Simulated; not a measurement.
Results of a calculation; reference values are marked as such.
Fm11+, configuration [Hg] 5f7 6p2.

Level of theory: scalar-relativistic Kohn-Sham, LDA (Slater exchange, VWN5 correlation), spin-polarised, spherical densities, finite nucleus; open shells are filled with parallel spins first (spin-orbit coupling, left out, can overturn this in heavy ions); Fermi nuclear charge, rms radius 5.89 fm (estimated from 0.836 A^(1/3) + 0.57 fm) (a radial shooting solver on a logarithmic mesh with Libxc functionals).

Energy parts (eV):
total: -942677.29
kinetic: 1151544.81
electron-nucleus: -2409614.93
Hartree: 329730.08
exchange-correlation: -14337.26

Orbitals (lengths in bohr, moments of r in powers of bohr; r(max) is where P^2 peaks; r(90%) holds 90 % of the orbital's charge):
1s up: occ. 1; eigenvalue (eV) -142649.2; <r> 0.01201; r(90%) 0.0225; <1/r> 143.6; r(max) 0.006926
1s down: occ. 1; eigenvalue (eV) -142649.0; <r> 0.01201; r(90%) 0.0225; <1/r> 143.6; r(max) 0.006926
2s up: occ. 1; eigenvalue (eV) -27721.84; <r> 0.05035; r(90%) 0.0790; <1/r> 33.92; r(max) 0.04228
2s down: occ. 1; eigenvalue (eV) -27721.66; <r> 0.05035; r(90%) 0.0790; <1/r> 33.92; r(max) 0.04228
2p up: occ. 3; eigenvalue (eV) -22333.88; <r> 0.04812; r(90%) 0.0789; <1/r> 26.91; r(max) 0.03709
2p down: occ. 3; eigenvalue (eV) -22333.67; <r> 0.04812; r(90%) 0.0789; <1/r> 26.91; r(max) 0.03709
3s up: occ. 1; eigenvalue (eV) -7323.641; <r> 0.1302; r(90%) 0.192; <1/r> 12.39; r(max) 0.1204
3s down: occ. 1; eigenvalue (eV) -7322.221; <r> 0.1302; r(90%) 0.192; <1/r> 12.39; r(max) 0.1204
3p up: occ. 3; eigenvalue (eV) -5856.069; <r> 0.1364; r(90%) 0.204; <1/r> 10.45; r(max) 0.1254
3p down: occ. 3; eigenvalue (eV) -5854.576; <r> 0.1364; r(90%) 0.204; <1/r> 10.45; r(max) 0.1253
3d up: occ. 5; eigenvalue (eV) -4740.215; <r> 0.1247; r(90%) 0.193; <1/r> 9.592; r(max) 0.1029
3d down: occ. 5; eigenvalue (eV) -4738.977; <r> 0.1247; r(90%) 0.193; <1/r> 9.593; r(max) 0.1029
4s up: occ. 1; eigenvalue (eV) -2091.458; <r> 0.2795; r(90%) 0.399; <1/r> 5.437; r(max) 0.2670
4s down: occ. 1; eigenvalue (eV) -2090.350; <r> 0.2795; r(90%) 0.399; <1/r> 5.436; r(max) 0.2670
4p up: occ. 3; eigenvalue (eV) -1613.360; <r> 0.3048; r(90%) 0.439; <1/r> 4.666; r(max) 0.2895
4p down: occ. 3; eigenvalue (eV) -1612.303; <r> 0.3048; r(90%) 0.439; <1/r> 4.666; r(max) 0.2896
4d up: occ. 5; eigenvalue (eV) -1188.580; <r> 0.3149; r(90%) 0.464; <1/r> 4.209; r(max) 0.2919
4d down: occ. 5; eigenvalue (eV) -1187.417; <r> 0.3148; r(90%) 0.464; <1/r> 4.210; r(max) 0.2919
4f up: occ. 7; eigenvalue (eV) -759.0825; <r> 0.3044; r(90%) 0.467; <1/r> 3.873; r(max) 0.2492
4f down: occ. 7; eigenvalue (eV) -757.5417; <r> 0.3042; r(90%) 0.466; <1/r> 3.874; r(max) 0.2493
5s up: occ. 1; eigenvalue (eV) -626.5247; <r> 0.5649; r(90%) 0.795; <1/r> 2.529; r(max) 0.5423
5s down: occ. 1; eigenvalue (eV) -622.1885; <r> 0.5635; r(90%) 0.793; <1/r> 2.537; r(max) 0.5414
5p up: occ. 3; eigenvalue (eV) -471.6164; <r> 0.6384; r(90%) 0.905; <1/r> 2.155; r(max) 0.6067
5p down: occ. 3; eigenvalue (eV) -466.4140; <r> 0.6365; r(90%) 0.902; <1/r> 2.163; r(max) 0.6054
5d up: occ. 5; eigenvalue (eV) -323.9024; <r> 0.7270; r(90%) 1.05; <1/r> 1.833; r(max) 0.6735
5d down: occ. 5; eigenvalue (eV) -318.0137; <r> 0.7244; r(90%) 1.04; <1/r> 1.841; r(max) 0.6714
5f up: occ. 7; eigenvalue (eV) -184.1533; <r> 0.9015; r(90%) 1.35; <1/r> 1.426; r(max) 0.7845
5f down: occ. 0; eigenvalue (eV) -177.7035; <r> 0.9007; r(90%) 1.35; <1/r> 1.430; r(max) 0.7804
6s up: occ. 1; eigenvalue (eV) -230.5473; <r> 1.132; r(90%) 1.58; <1/r> 1.189; r(max) 1.086
6s down: occ. 1; eigenvalue (eV) -224.0197; <r> 1.136; r(90%) 1.58; <1/r> 1.184; r(max) 1.086
6p up: occ. 2; eigenvalue (eV) -183.9642; <r> 1.306; r(90%) 1.82; <1/r> 1.010; r(max) 1.253
6p down: occ. 0; eigenvalue (eV) -178.0693; <r> 1.318; r(90%) 1.84; <1/r> 0.9986; r(max) 1.257

The highest occupied level is 6p up at -183.96 eV. The electron density at the nucleus is 1.362e+07 e/bohr^3 (large components only). The density falls to 0.001 e/bohr^3 at r = 2.49 bohr.

The run behind this took 0.3 s of wall time on one thread (processor not recorded).
